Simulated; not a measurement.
**Redistribution: C3H7I + C2H5NO → C3H9N + C2H3IO**

Species: C3H7I (2-iodopropane) `CC(C)I`, singlet; C2H5NO (acetamide) `CC(N)=O`, singlet; C3H9N `CC(C)N`, singlet; C2H3IO (acetyl iodide) `CC(=O)I`, singlet. The partners trade I for NH2; both sit on C, so the bond types are kept.

Shapes, held fixed at every level: PBE0-D4/def2-TZVP. Flexible molecules stand in one conformer, not always the lowest. Programs: an electronic-structure code. The zero-point and thermal change to 298 K, harmonic and unscaled (PBE0-D4/def2-TZVP), is -0.7 kJ/mol.

Q: Estimate the reaction enthalpy at 298 K.

A: From tabulated heats of formation (CRC Handbook of Chemistry and Physics), ΔH(298 K) = +68.5 kJ/mol. Nearest: wB97M-V/def2-TZVPP (-1.2); farthest: HF/def2-SVP (+17.3). 6 of 8 levels lie within 10 kJ/mol. The heats of C3H7I, C2H3IO come from older tables and can be uncertain by 10 kJ/mol or more. For atoms past krypton def2 sets carry core potentials with scalar relativity. Correlated rows may include outer-core shells of I, which these sets cover unevenly. Core time is wall time times threads, on shared x86 and Arm servers, and rough.

```csv
level,kind,ΔH (kJ/mol),computed − measured,core time (all species)
HF/def2-SVP,Hartree–Fock,+85.8,+17.3,–
PBE-D4/def2-TZVPP,GGA,+56.3,-12.2,28 s
r2SCAN-D4/def2-TZVPP,meta-GGA,+59.8,-8.7,54 s
wB97M-V/def2-TZVPP,range-separated hybrid,+67.3,-1.2,2 min
B2PLYP/def2-TZVPP,double hybrid,+61.7,-6.8,58 s
CCSD(T)/def2-SVP,coupled cluster or CI,+59.1,-9.4,54 s
CCSD/def2-SVP,coupled cluster or CI,+63.1,-5.4,–
CCSD(T)/def2-TZVPP,coupled cluster or CI,+62.2,-6.3,24 min
```

Cost: 28 timed runs behind this (inputs of 7 to 13 atoms) needed 1.4 s to 2.6 min of wall time each (median 4.3 s), on 4 threads of Arm Neoverse V1 or Arm Neoverse V2. Of these: PBE-D4/def2-TZVPP single point (4 runs), 1.4 to 2.1 s each; r2SCAN-D4/def2-TZVPP single point (4 runs), 2.8 to 4 s each; wB97M-V/def2-TZVPP single point (4 runs), 5.5 to 9 s each; CCSD(T)/def2-TZVPP single point (4 runs), 42 s to 2.6 min each. Each time covers all that its run computed. The hosts were shared, and the program was a development build.
